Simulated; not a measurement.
One geometry of MgMe(nPr) (C₄H₁₀Mg), several levels of theory.

```yaml
crystal:
  periodic: [false, false, false]
  atoms:
    - {symbol: C, position_ang: [0.450398, 0.495668, 3.672504]}
    - {symbol: C, position_ang: [0.424366, 0.477303, -0.563277]}
    - {symbol: C, position_ang: [-0.509106, -0.568950, -1.203661]}
    - {symbol: C, position_ang: [-0.502605, -0.555703, -2.737931]}
    - {symbol: Mg, position_ang: [0.453864, 0.504769, 1.563045]}
    - {symbol: H, position_ang: [0.659003, -0.515883, 4.084782]}
    - {symbol: H, position_ang: [-0.529447, 0.816117, 4.089536]}
    - {symbol: H, position_ang: [1.217720, 1.178775, 4.097485]}
    - {symbol: H, position_ang: [1.465206, 0.320005, -0.934180]}
    - {symbol: H, position_ang: [0.147027, 1.494028, -0.930713]}
    - {symbol: H, position_ang: [-1.555951, -0.417138, -0.852212]}
    - {symbol: H, position_ang: [-0.235464, -1.592267, -0.856697]}
    - {symbol: H, position_ang: [0.516983, -0.752297, -3.132324]}
    - {symbol: H, position_ang: [-1.184393, -1.319988, -3.168677]}
    - {symbol: H, position_ang: [-0.817603, 0.435572, -3.127677]}
basis:
  gaussian: {orbitals: def2-SVP, initial_orbitals: start.molden}
hamiltonian: {xc: pbe0, dispersion: d4}
scf: {omitted_lower_state_checks: [starts]}
output: {orbitals: {seedname: orbitals}}
```

The file start.molden holds the orbitals of an earlier run on this structure, at another level or in another basis.

```sh
$ dft run in.yaml --threads 4 --pin off --events-out ev --progress --plain --max-ram 4787MiB
```

Output, abridged:

```
Functional definition: PBE0
  name "PBE0"
  cite "Adamo & Barone, J. Chem. Phys. 110, 6158 (1999) doi:10.1063/1.478522"
  cite "Perdew, Burke & Ernzerhof, Phys. Rev. Lett. 77, 3865 (1996) doi:10.1103/PhysRevLett.77.3865"
  parent pbe
  parameter a = 0.25
  parameter kappa = 0.804
  parameter beta = 0.06672455060314922
  exchange = (1 - a)*pbe_x(kappa = kappa, mu = beta*pi^2/3) + a*exact_x
  correlation = pbe_c(beta = beta)
these checks for a lower state are left out or cut short: starts
1403 factors; their error is unknown
mean field evaluation 1: about -9741.7515 eV, gradient 5.9e0 eV
mean field evaluation 2: about -9741.8502 eV, gradient 7.1e-2 eV
mean field evaluation 4: about -9741.9267 eV, gradient 1.8e-4 eV
mean field -9741.92671282 eV, -358.0092033811 hartree, gradient 1.7e-5 eV, S^2 0.000000; 0 other end points of the search recorded, 0 dependent functions left out
reference -9741.92675338 eV, -358.0092048716 hartree; 23, 23 occupied and 101, 101 virtual orbitals, 1403 factors
Total energy: -9742.12076582 eV, -358.0163346973 hartree
Checks for a lower state left out: starts
```

Hardware: 4 threads of Arm Neoverse N1 on a shared host. Wall time 2.3 s.

First input, but with `gaussian: {orbitals: def2-TZVP, initial_orbitals: start.molden}`, `hamiltonian: {xc: {name: r2SCANh}, dispersion: d4}` (abridged; 7.5 s):

```
Functional definition: r2SCANh
mean field -9752.97915843 eV, -358.4153732658 hartree, gradient 1.1e-5 eV, S^2 0.000000
Total energy: -9753.04240598 eV, -358.4176975701 hartree
Checks for a lower state left out: starts
```

First input, but with `gaussian: {orbitals: def2-TZVP, initial_orbitals: start.molden}`, `hamiltonian: {xc: pbe, dispersion: d4}`, `output: {forces: true, orbitals: {seedname: orbitals}}` (abridged; 3.7 s):

```
Functional definition: PBE
mean field -9747.08977899 eV, -358.1989425632 hartree, gradient 2.1e-5 eV, S^2 0.000000
Total energy: -9747.32092714 eV, -358.2074371009 hartree
Atom 0 force    -0.001816    -0.002176     0.276773 eV/Å
Atom 1 force     0.134615     0.151307    -0.146203 eV/Å
Atom 2 force    -0.149936    -0.169288     0.142744 eV/Å
Atom 3 force     0.019965     0.023418    -0.264411 eV/Å
Atom 4 force    -0.001626    -0.001724    -0.006201 eV/Å
Atom 5 force    -0.056709     0.266780    -0.120610 eV/Å
Atom 6 force     0.258241    -0.086237    -0.122482 eV/Å
Atom 7 force    -0.197072    -0.175464    -0.123084 eV/Å
Atom 8 force    -0.262807     0.026583     0.095887 eV/Å
Atom 9 force     0.056689    -0.257989     0.094857 eV/Å
Atom 10 force     0.268082    -0.024062    -0.096492 eV/Å
Atom 11 force    -0.055702     0.263758    -0.095473 eV/Å
Atom 12 force    -0.259824     0.048562     0.121428 eV/Å
Atom 13 force     0.169055     0.189335     0.123119 eV/Å
Atom 14 force     0.078846    -0.252804     0.120146 eV/Å
Dipole moment:     0.027162     0.030254     0.011841 e Å
Checks for a lower state left out: starts
```

The first input with `gaussian: {orbitals: def2-TZVP, initial_orbitals: start.molden}`, `correlation: {method: mp2}` and without the key `hamiltonian` (abridged; 3.5 s):

```
Functional definition: HF
mean field -9712.42273502 eV, -356.9249521956 hartree, gradient 1.4e-6 eV, S^2 0.000000
5 core orbitals not correlated: weight in the atoms' cores, before any rotation towards them, 1.000 or more for the frozen orbitals, at most 0.000 for the correlated occupied ones
second order -24.40009091 eV of doubles, -0.00000000 eV of singles
Total energy: -9736.82282593 eV, -357.8216389975 hartree
Checks for a lower state left out: starts
```

As the first input, with `gaussian: {orbitals: def2-TZVP, initial_orbitals: start.molden}`, `hamiltonian: {xc: {name: wB97M-V}}` (abridged; 14 s):

```
Functional definition: wB97M-V
mean field -9753.60900299 eV, -358.4385196262 hartree, gradient 1.6e-5 eV, S^2 0.000000
Total energy: -9753.60907688 eV, -358.4385223416 hartree
Checks for a lower state left out: starts
```

The first input with `gaussian: {orbitals: def2-TZVP, initial_orbitals: start.molden}`, `hamiltonian: {xc: {name: B3LYP}, dispersion: d4}` (abridged; 4.5 s):

```
Functional definition: B3LYP
mean field -9757.77006032 eV, -358.5914356626 hartree, gradient 2.3e-5 eV, S^2 0.000000
Total energy: -9758.13857765 eV, -358.6049784248 hartree
Checks for a lower state left out: starts
```

As the first input, with `correlation: {method: ccsd_t}` and without the key `hamiltonian` (abridged; 24 s):

```
Functional definition: HF
mean field -9705.93061799 eV, -356.6863712949 hartree, gradient 1.5e-6 eV, S^2 0.000000
5 core orbitals not correlated: weight in the atoms' cores, before any rotation towards them, 1.000 or more for the frozen orbitals, at most 0.000 for the correlated occupied ones
second order -17.18157375 eV of doubles, -0.00000000 eV of singles
cycle   1  -18.34286988 eV  change    -1.2e0 eV  update   8.7e-2
cycle   2  -18.84178715 eV  change   -5.0e-1 eV  update   2.7e-2
cycle   3  -18.91533351 eV  change   -7.4e-2 eV  update   1.0e-2
cycle   4  -18.91643416 eV  change   -1.1e-3 eV  update   3.4e-3
cycle   5  -18.91608735 eV  change    3.5e-4 eV  update   1.5e-3
cycle   6  -18.91565901 eV  change    4.3e-4 eV  update   4.9e-4
cycle   7  -18.91552813 eV  change    1.3e-4 eV  update   1.6e-4
cycle   8  -18.91551964 eV  change    8.5e-6 eV  update   5.8e-5
cycle   9  -18.91550409 eV  change    1.6e-5 eV  update   1.8e-5
perturbative correction -0.56433878 eV, -0.0207390676 hartree
Total energy: -9725.41046086 eV, -357.4022423166 hartree
Checks for a lower state left out: starts
```

Geometry: PBE-D4/def2-SVP.

B3LYP takes the VWN-RPA correlation. Correlated methods freeze 5 core orbitals; core or outer-core shells of Mg are correlated, in sets that lack core-valence functions.
